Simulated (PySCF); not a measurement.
Someone meant to run WB97X/6-31G, TDA in PySCF on C2H4F, doublet, geometry from GFN2-xTB.

PySCF was given this input:
```python
from pyscf import gto, scf, dft, tdscf

mol = gto.M(
    atom='''
C    -1.16553401    0.18073828   -0.27310863
C     0.28464573    0.39919424   -0.16684820
F     1.01770171   -0.57839873    0.40561743
H    -1.59446038    0.89677655   -0.96911708
H    -1.67318377    0.30040910    0.69392193
H    -1.36695734   -0.83331423   -0.61775863
H     0.76061569    1.36212196   -0.11786204
''',
    basis='sto-3g',
    spin=1,
    verbose=3,
)

mf = dft.UKS(mol)
mf.xc = 'wb97x'
mf.kernel()
td = mf.TDA()
td.nstates = 5
td.kernel()
td.analyze()
```

What the program printed (banner, timings and long lists left out):

```
converged SCF energy = -175.975033249271  <S^2> = 0.75284981  2S+1 = 2.0028478
Excitation energies (eV)
[ 6.0057678   8.33205354  9.14569442  9.67672944 10.65361466]

** Excitation energies and oscillator strengths **
Excited State   1:      6.00577 eV    206.44 nm  f=0.0001
Excited State   2:      8.33205 eV    148.80 nm  f=0.0602
Excited State   3:      9.14569 eV    135.57 nm  f=0.0131
Excited State   4:      9.67673 eV    128.13 nm  f=0.0009
Excited State   5:     10.65361 eV    116.38 nm  f=0.0013
```

Diagnose this run.

A minimal basis was used for excited states. The run ends without an error and gives excitation energies of 6.01, 8.33, 9.15, 9.68, 10.65 eV, where the correct input gives 6.63, 7.11, 7.67, 8.31, 8.84 eV. Mend: 6-31G.
```diff
 ''',
-    basis='sto-3g',
+    basis='6-31g',
     spin=1,
```
